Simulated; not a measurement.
All-electron atom: Fm4+ in [Rn] 5f10.

Calculated with a radial shooting solver on a logarithmic mesh with Libxc functionals: Dirac Kohn-Sham, Wu-Cohen GGA, spin-unpolarised, spherical densities, point nucleus; open shells fill j = l - 1/2 first.

Energy parts (Ry):
total: -69836.0705
kinetic: 90581.6691
electron-nucleus: -184684.5229
Hartree: 25382.5550
exchange-correlation: -1115.7717

Orbitals (lengths in bohr, moments of r in powers of bohr; <r^-3> diverges for s and p1/2; r(max) is where P^2 peaks):
| orbital | occ. | eigenvalue (Ry) | <r^-3> | <r> | <r^2> | r(max) |
|---|---|---|---|---|---|---|
| 1s1/2 | 2 | -10481.23 | - | 0.01197 | 0.0002040 | 0.006887 |
| 2s1/2 | 2 | -2024.996 | - | 0.04936 | 0.002964 | 0.04243 |
| 2p1/2 | 2 | -1956.738 | - | 0.03948 | 0.002003 | 0.02950 |
| 2p3/2 | 4 | -1526.288 | 48050 | 0.05089 | 0.003160 | 0.03955 |
| 3s1/2 | 2 | -526.8473 | - | 0.1292 | 0.01928 | 0.1205 |
| 3p1/2 | 2 | -496.0339 | - | 0.1208 | 0.01718 | 0.1110 |
| 3p3/2 | 4 | -394.6804 | 12370 | 0.1412 | 0.02321 | 0.1307 |
| 3d3/2 | 4 | -347.9748 | 2220 | 0.1211 | 0.01723 | 0.09983 |
| 3d5/2 | 6 | -328.5436 | 1619 | 0.1270 | 0.01880 | 0.1049 |
| 4s1/2 | 2 | -143.0170 | - | 0.2788 | 0.08793 | 0.2672 |
| 4p1/2 | 2 | -128.8448 | - | 0.2759 | 0.08686 | 0.2626 |
| 4p3/2 | 4 | -101.3250 | 3418 | 0.3148 | 0.1126 | 0.2999 |
| 4d3/2 | 4 | -79.45266 | 586.5 | 0.3084 | 0.1096 | 0.2864 |
| 4d5/2 | 6 | -74.57843 | 414.8 | 0.3195 | 0.1174 | 0.2967 |
| 4f5/2 | 6 | -45.75631 | 107.6 | 0.3022 | 0.1062 | 0.2475 |
| 4f7/2 | 8 | -44.40244 | 99.49 | 0.3075 | 0.1098 | 0.2519 |
| 5s1/2 | 2 | -35.54792 | - | 0.5663 | 0.3589 | 0.5434 |
| 5p1/2 | 2 | -29.71997 | - | 0.5836 | 0.3827 | 0.5548 |
| 5p3/2 | 4 | -22.56961 | 883.2 | 0.6647 | 0.4961 | 0.6289 |
| 5d3/2 | 4 | -14.15552 | 130.4 | 0.7253 | 0.5972 | 0.6651 |
| 5d5/2 | 6 | -13.09478 | 90.46 | 0.7526 | 0.6430 | 0.6881 |
| 6s1/2 | 2 | -7.70243 | - | 1.225 | 1.672 | 1.130 |
| 6p1/2 | 2 | -5.90635 | - | 1.344 | 2.024 | 1.217 |
| 6p3/2 | 4 | -4.67255 | 145.4 | 1.569 | 2.751 | 1.414 |
| 5f5/2 | 6 | -3.83411 | 13.45 | 1.015 | 1.227 | 0.8078 |
| 5f7/2 | 4 | -3.67270 | 12.12 | 1.041 | 1.293 | 0.8239 |
| 6d3/2 | 0 | -2.64930 | 13.59 | 2.056 | 4.769 | 1.782 |
| 6d5/2 | 0 | -2.54024 | 9.315 | 2.137 | 5.149 | 1.856 |
| 7s1/2 | 0 | -2.50250 | - | 2.717 | 8.172 | 2.540 |

The highest occupied level is 5f7/2 at -49.970 eV. The density falls to 0.001 e/bohr^3 at r = 3.17 bohr. For comparison, the ionisation energy in NIST's Atomic Spectra Database is 55 eV (theoretical). In exact Kohn-Sham theory the highest level is minus the ionisation energy, but local and semilocal functionals leave it too shallow, through self-interaction and a potential that decays too fast; potentials with the right tail come closer.

Beside tabulated values, note that spin-unpolarised runs miss the spin-polarisation part of the exchange energy of open shells.

The run behind this took 0.31 s of wall time on one thread (processor not recorded).
